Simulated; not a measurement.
All-electron atom: Sg2+ in [Rn] 5f14 6d3 7s1.

All-electron calculation, scalar-relativistic Kohn-Sham, B86b exchange with PBE correlation, spin-unpolarised, spherical densities, point nucleus. Program: a radial shooting solver on a logarithmic mesh with Libxc functionals.

Energy parts (hartree):
| part | energy |
|---|---|
| total | -40535.5888 |
| kinetic | 51912.6314 |
| electron-nucleus | -106440.8654 |
| Hartree | 14609.6252 |
| exchange-correlation | -616.9800 |

Orbitals (lengths in bohr, moments of r in powers of bohr; r(max) is where P^2 peaks; r(90%) holds 90 % of the orbital's charge):
| orbital | occ. | eigenvalue (hartree) | r(90%) | r(max) | <r^2> |
|---|---|---|---|---|---|
| 1s | 2 | -6121.160 | 0.0204 | 0.006024 | 0.0001685 |
| 2s | 2 | -1213.913 | 0.0716 | 0.03795 | 0.002473 |
| 2p | 6 | -941.4153 | 0.0734 | 0.03433 | 0.002455 |
| 3s | 2 | -320.3739 | 0.174 | 0.1090 | 0.01599 |
| 3p | 6 | -247.1437 | 0.189 | 0.1161 | 0.01854 |
| 3d | 10 | -198.3360 | 0.179 | 0.09578 | 0.01569 |
| 4s | 2 | -88.87380 | 0.361 | 0.2417 | 0.07188 |
| 4p | 6 | -65.17023 | 0.403 | 0.2667 | 0.08872 |
| 4d | 10 | -46.56858 | 0.425 | 0.2692 | 0.09569 |
| 4f | 14 | -28.50907 | 0.421 | 0.2283 | 0.08820 |
| 5s | 2 | -22.06259 | 0.710 | 0.4863 | 0.2847 |
| 5p | 6 | -14.33832 | 0.821 | 0.5517 | 0.3768 |
| 5d | 10 | -7.76969 | 0.957 | 0.6104 | 0.4964 |
| 5f | 14 | -1.75904 | 1.33 | 0.7032 | 0.8787 |
| 6s | 2 | -4.02142 | 1.52 | 0.9948 | 1.292 |
| 6p | 6 | -2.14182 | 1.96 | 1.217 | 2.083 |
| 6d | 3 | -0.74046 | 3.11 | 1.681 | 4.883 |
| 7s | 1 | -0.80394 | 3.79 | 2.375 | 7.856 |

The highest occupied level is 6d at -20.149 eV. Summed over all electrons, <r^2> = 60.87 bohr^2, which gives a Langevin (diamagnetic) susceptibility term of -48.2 x 10^-6 cm^3/mol. For comparison, the ionisation energy in NIST's Atomic Spectra Database is 25.8 eV (semi-empirical). In exact Kohn-Sham theory the highest level is minus the ionisation energy, but local and semilocal functionals leave it too shallow, through self-interaction and a potential that decays too fast; potentials with the right tail come closer.

Beside tabulated values, note that spin-unpolarised runs miss the spin-polarisation part of the exchange energy of open shells, and scalar-relativistic runs lack spin-orbit coupling.

Run time: the run behind this needed 0.31 s of wall time on one thread (processor not recorded).
